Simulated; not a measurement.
Results of a calculation; reference values are marked as such.
All-electron atom: Po17+ in [Kr] 4d10 4f13.75 5s2 5p5 6p0.25 (fractional occupations, a model configuration). Level of theory: Dirac Kohn-Sham, PBE, spin-unpolarised, spherical densities, point nucleus; open shells fill j = l - 1/2 first (a radial shooting solver on a logarithmic mesh with Libxc functionals).

Normalised radial functions P(r) = r R(r) (large component), r in bohr:

```
   r/bohr * 4d5/2, o 5s1/2, + 6p1/2 (the largest magnitude, 1.72, reaches the edge; | marks zero, & curves that meet)
0.0005973                             &o
0.0007903                             & o
 0.001054                             & o
 0.001395                             & o
  0.00186                             &  o
 0.002461                             &  o
 0.003283                             *+  o
 0.004343                             *+  o
 0.005793                             *+  o
 0.007665                             *+  o
  0.01022                             * +o
  0.01353                             * &
  0.01804                             o* +
  0.02387                          o  | * +
  0.03184                        o    |   &
  0.04212                       o     |  +  *
  0.05618                        o    |+        *
  0.07434                           + o             *
  0.09915                        +    |      o        *
   0.1312                        +    |        o    *
    0.175                             +  &
   0.2315                 *   o       |     +
   0.3088     *          o            |      +
   0.4086  *                       o  +
   0.5449         *          +        |             o
    0.721                    &        |                     o
   0.9616                          *  |  +            o
    1.272                             *      o       +
    1.697                             *o            +
    2.245                             &     +
    2.995                             &+
    3.963                             &
```

4d5/2: eigenvalue -804.86 eV, 1 radial node at r = 0.187 bohr, <r> = 0.415 bohr, 90 % of the charge inside 0.615 bohr. 5s1/2: eigenvalue -503.92 eV, 4 radial nodes at r = 0.0180, 0.0729, 0.188, 0.431 bohr, <r> = 0.762 bohr, 90 % of the charge inside 1.07 bohr. 6p1/2: eigenvalue -245.92 eV, 4 radial nodes at r = 0.0606, 0.178, 0.413, 0.906 bohr, <r> = 1.42 bohr, 90 % of the charge inside 1.97 bohr.

Run time: the calculation behind this took 0.24 s on one thread of Intel Xeon Platinum 8259CL. The host was shared with other jobs, which can slow a run.
